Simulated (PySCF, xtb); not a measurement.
(Z)-1,3,3-trifluoroprop-1-ene (C3H3F3), SMILES F/C=C\C(F)F.

GFN2-xTB run with xtb at its own geometry gives an orbital gap of 5.21 eV and a dipole moment of 2.78 D.

The structure is a stationary point at PBE0-D3(BJ)/def2-SVP. The values are those of a single conformer.

Problem. What does M06-2X/def2-TZVP run with PySCF give? (An estimate is asked for; the answer gives what the named calculation found.)

Solution. gap 10.09 eV (levels -9.64 and 0.45 eV), dipole 2.30 D.
